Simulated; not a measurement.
Reactions of ClHMoO3, SMILES `[O]=[Mo](=[O])([OH])[Cl]`.

Gas-phase electronic energies from the program, PBE0-D4/def2-TZVP geometries. CCSD(T)/CBS adds triple-zeta CCSD(T) − MP2 to the extrapolated MP2 energy (def2 sets, frozen cores). This one scheme is used for every species. Functionals use def2-TZVPP. def2 core potentials past Kr. For Mo outer-core shells are correlated without core-valence functions, which leaves a few kJ/mol of doubt a bond. One conformer a species, not always the lowest.

| reaction | ωB97X-V (kJ/mol) |
| --- | --- |
| `[O]=[Mo](=[O])([OH])[Cl]` + H–F → `[O]=[Mo](=[O])([F])[Cl]` + H₂O | -25 |
| `[O]=[Mo](=[O])([OH])[Cl]` + CH₄ → `[CH3][Mo](=[O])(=[O])[OH]` + HCl | 136 |
| `[O]=[Mo](=[O])([OH])[Cl]` + NH₃ → `[NH2][Mo](=[O])(=[O])[OH]` + HCl | 57 |
| `[O]=[Mo](=[O])([OH])[Cl]` + HCl → `[O]=[Mo](=[O])([Cl])[Cl]` + H₂O | -21 |
| `[O]=[Mo](=[O])([OH])[Cl]` + H–F → `[O]=[Mo](=[O])([OH])[F]` + HCl | -5 |
| `[O]=[Mo](=[O])([OH])[Cl]` + CH₄ → `[CH3][Mo](=[O])(=[O])[Cl]` + H₂O | 112 |
| `[O]=[Mo](=[O])([OH])[Cl]` + H₂O → `[O]=[Mo](=[O])([OH])[OH]` + HCl | 26 |

(1) Give the CCSD(T)/CBS values in the same order. (Estimate.)

Largest T1 diagnostic: 0.025, for `[O]=[Mo](=[O])([OH])[OH]`.

Answers

(1) The program gave: -18, 135, 62, -35, 15, 97, 39 kJ/mol.

Wall times of runs on species here: CCSD(T)/def2-TZVPP single point (13 runs), 0.25 s to 3.4 min each. They ran on 2 to 4 threads of various AMD EPYC, Arm Neoverse and Intel Xeon processors (where recorded), plus one NVIDIA H100 GPU for one of the runs. Some shared hosts and GPUs; development build.
